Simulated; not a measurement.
Reactions of `C[Si](C)(C)[CH2][Ga]([F])[F]`.

Calculated with an electronic-structure code (gas phase, PBE0-D4/def2-TZVP geometries, no zero-point term in ΔE). CCSD(T)/CBS is the MP2 limit (def2-TZVPP, def2-QZVPP) plus CCSD(T) − MP2 in def2-TZVPP, frozen cores. This one scheme is used for every species. Functionals use def2-TZVPP. For Ga, Ge, Se outer-core shells are correlated without core-valence functions, which leaves a few kJ/mol of doubt a bond. Scalar relativity is left out up to krypton. Each species was taken in one conformer, which may not be the lowest.

```
                                                                                                                 reaction  MP2/CBS(def2) (kJ/mol)  PBE-D4 (kJ/mol)  LDA (SPW92) (kJ/mol)
                               `C[Si](C)(C)[CH2][Ga]([F])[F]` + `[NH2][GaH2]` → `[F][Ga]([F])[NH][GaH2]` + `C[Si](C)(C)C`                     -23              -14                   -11
                                          `C[Si](C)(C)[CH2][Ga]([F])[F]` + `CCO` → `CCO[Si](C)(C)C` + `[CH3][Ga]([F])[F]`                     -87              -79                   -83
                                             `C[Si](C)(C)[CH2][Ga]([F])[F]` + H₂Se → `[F][Ga]([F])[SeH]` + `C[Si](C)(C)C`                     -73              -76                   -70
                             `C[Si](C)(C)[CH2][Ga]([F])[F]` + `C[O][GeH3]` → `[F][GaH][F]` + `C[O][GeH2][CH2][Si](C)(C)C`                      14               15                    15
                                               `C[Si](C)(C)[CH2][Ga]([F])[F]` + H₂S → `[F][Ga]([F])[SH]` + `C[Si](C)(C)C`                     -57              -61                   -57
`C[Si](C)(C)[CH2][Ga]([F])[F]` + `BN([SiH2][SiH3])C(C)(C)C` → `BN([SiH2][SiH3])[Si](C)(C)C` + `CC(C)(C)[CH2][Ga]([F])[F]`                     -73              -61                   -58
               `C[Si](C)(C)[CH2][Ga]([F])[F]` + `C=[CH][Al]([F])[F]` → `C[Si](C)(C)[Al]([F])[F]` + `C=C[CH2][Ga]([F])[F]`                      75               47                    43
                                              `C[Si](C)(C)[CH2][Ga]([F])[F]` + H₂O → `C[Si](C)(C)O` + `[CH3][Ga]([F])[F]`                     -80              -78                   -83
                                               `C[Si](C)(C)[CH2][Ga]([F])[F]` + H₂O → `[OH][Ga]([F])[F]` + `C[Si](C)(C)C`                     -14              -15                   -13
                                                 `C[Si](C)(C)[CH2][Ga]([F])[F]` + H₂ → `[CH3][Ga]([F])[F]` + `C[SiH](C)C`                       7                0                    -2
```

(1) Give the CCSD(T)/CBS values in the same order. (An estimate is asked.)

Largest T1 diagnostic: 0.015, for `[F][GaH][F]`.

Results:

(1) The calculation gave: -22, -88, -72, 15, -56, -71, 68, -81, -15, 0 kJ/mol.

Wall times of runs on species here (2 to 24 atoms): PBE-D4/def2-TZVPP single point (25 runs), 0.1 to 11 s each on 2 to 6 threads, plus one NVIDIA H100 GPU for 8 of the runs; CCSD(T)/def2-QZVPP single point (7 runs), 0.15 to 34 s each on 2 to 4 threads, plus one NVIDIA H100 GPU for one of the runs; PBE0-D4/def2-TZVP relaxation (25 runs), 0.15 s to 3.1 min each on 2 to 6 threads, plus one NVIDIA H100 GPU for 9 of the runs; PBE0-D4/def2-TZVP vibrational analysis (18 runs), 0.15 s to 4.1 min each on 2 to 4 threads, plus one NVIDIA H100 GPU for 2 of the runs. They ran on various AMD EPYC and Arm Neoverse processors (where recorded). Some hosts and some GPUs were shared with other jobs. The program was a development build.
